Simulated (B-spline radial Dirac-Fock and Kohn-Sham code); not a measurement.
**Elastic and transport cross sections of seaborgium for electrons**

Method: relativistic (Dirac) partial waves in the static field of the Dirac-Fock atom with Furness-McCarthy exchange, without polarisation or absorption potentials. Computed with a B-spline atomic structure program. Below a few hundred eV the neglected polarisation potential matters, most of all at small angles. σ_tr1 and σ_tr2 weight the cross section with 1 − P₁ and 1 − P₂ of cos θ; "backward" is the share scattered beyond 90°.

```tsv
energy (eV)	σ (a₀²)	σ_tr1 (a₀²)	σ_tr2 (a₀²)	σ/σ_tr1	backward (%)
50	51.0	11.9	20.5	4.28	7.5
52.4	50.6	11.1	19.3	4.55	7.0
61.8	48.9	9.09	15.4	5.39	5.9
72.7	46.8	8.22	12.0	5.69	6.0
85.4	44.1	8.58	9.85	5.13	7.7
88.3	43.4	8.81	9.57	4.93	8.3
88.8	?	?	?	?	?
100	40.4	10.0	9.14	4.05	11
106	38.7	10.7	9.22	3.63	13
113	36.6	11.4	9.46	3.21	15
170	20.5	10.6	8.97	1.94	26
189	17.9	8.99	7.84	1.99	26
200	16.8	8.15	7.25	2.06	25
258	14.7	5.37	5.53	2.74	16
300	14.5	4.52	5.24	3.21	12
344	14.5	4.10	5.22	3.54	9.5
359	14.5	4.02	5.23	3.61	9.2
```

Problem. Fill in the row for 88.8 eV.

Solution. σ = 43.3 a₀², σ_tr1 = 8.85 a₀², σ_tr2 = 9.53 a₀², σ/σ_tr1 = 4.89, backward 8.4 %. The ratio σ/σ_tr1 is roughly the number of elastic collisions that randomise the direction.
